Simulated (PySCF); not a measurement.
# `O=S1(=O)CCO[C@@H](F)C1`, C₄H₇FO₃S

Molfile (atoms numbered from 1):
```
C4H7FO3S
     RDKit          3D

 16 16  0  0  0  0  0  0  0  0999 V2000
    0.1686   -1.0084   -1.9769 O   0  0  0  0  0  0  0  0  0  0  0  0
    0.3138   -1.2851   -0.5811 S   0  0  0  0  0  6  0  0  0  0  0  0
    0.6454   -2.6241   -0.1868 O   0  0  0  0  0  0  0  0  0  0  0  0
    1.5184   -0.1221    0.1279 C   0  0  0  0  0  0  0  0  0  0  0  0
    0.9038    1.2552   -0.0246 C   0  0  0  0  0  0  0  0  0  0  0  0
   -0.2670    1.4019    0.7705 O   0  0  0  0  0  0  0  0  0  0  0  0
   -1.3694    0.7033    0.3396 C   0  0  1  0  0  0  0  0  0  0  0  0
   -1.7252    1.1248   -0.9239 F   0  0  0  0  0  0  0  0  0  0  0  0
   -1.2068   -0.8106    0.3192 C   0  0  0  0  0  0  0  0  0  0  0  0
    2.4445   -0.2150   -0.4305 H   0  0  0  0  0  0  0  0  0  0  0  0
    1.6645   -0.4016    1.1670 H   0  0  0  0  0  0  0  0  0  0  0  0
    1.5777    2.0388    0.3297 H   0  0  0  0  0  0  0  0  0  0  0  0
    0.6668    1.4275   -1.0809 H   0  0  0  0  0  0  0  0  0  0  0  0
   -2.1972    1.0056    1.0010 H   0  0  0  0  0  0  0  0  0  0  0  0
   -1.0974   -1.2043    1.3247 H   0  0  0  0  0  0  0  0  0  0  0  0
   -2.0481   -1.2769   -0.1864 H   0  0  0  0  0  0  0  0  0  0  0  0
  1  2  2  0
  2  3  2  0
  2  4  1  0
  4  5  1  0
  5  6  1  0
  6  7  1  0
  7  8  1  0
  7  9  1  0
  9  2  1  0
  4 10  1  0
  4 11  1  0
  5 12  1  0
  5 13  1  0
  7 14  1  1
  9 15  1  0
  9 16  1  0
M  END
```

The calculation used GIAO PBE/pcSseg-1 magnetisability, rotational g tensor and spin-rotation constants, non-relativistic, gas phase in PySCF. Geometry: GFN2-xTB.

What are the magnetisability and the molar susceptibility?

Isotropic -1207 × 10⁻³⁰ J/T², or -72.7 × 10⁻⁶ cm³/mol; principal values -1267, -1197, -1159 × 10⁻³⁰ J/T², anisotropy 95 × 10⁻³⁰ J/T² (root of half the summed squared differences of the principal values). The susceptibility is in cgs units.

Split it along the inertial axes a, b, c into diamagnetic and paramagnetic parts about the centre of mass, with the quadrupole moment.


| axis | χ (10⁻⁶ cm³/mol) | diamagnetic (10⁻⁶ cm³/mol) | paramagnetic (10⁻⁶ cm³/mol) | summed x² of all electrons (Å²) | quadrupole Θ (D Å) |
| --- | --- | --- | --- | --- | --- |
| a | -74.4 | -615.8 | 541.4 | 174.5 | -13.49 |
| b | -71.8 | -980.2 | 908.4 | 88.6 | +11.78 |
| c | -72.0 | -1116.1 | 1044.0 | 56.6 | +1.71 |

Anisotropies 2χaa − χbb − χcc = -4.9 and 2χbb − χaa − χcc = +2.8 × 10⁻⁶ cm³/mol. Θ is traceless in Buckingham's convention.

And the rotational g tensor?


| axis | rotational constant (GHz) | g | nuclear part | electronic part |
| --- | --- | --- | --- | --- |
| a | 2.3693 | -0.0287 | 0.5740 | -0.6027 |
| b | 1.2920 | -0.0262 | 0.5252 | -0.5514 |
| c | 1.1265 | -0.0196 | 0.5329 | -0.5525 |

Asymmetric top; isotopes 12C, 19F, 1H, 16O, 32S; no vibrational averaging.

The PySCF run behind this (16 atoms in its input) took 53 s of wall time on one thread of Arm Neoverse V1, with a peak memory of 0.75 GiB. The host was shared, so the time is rough.
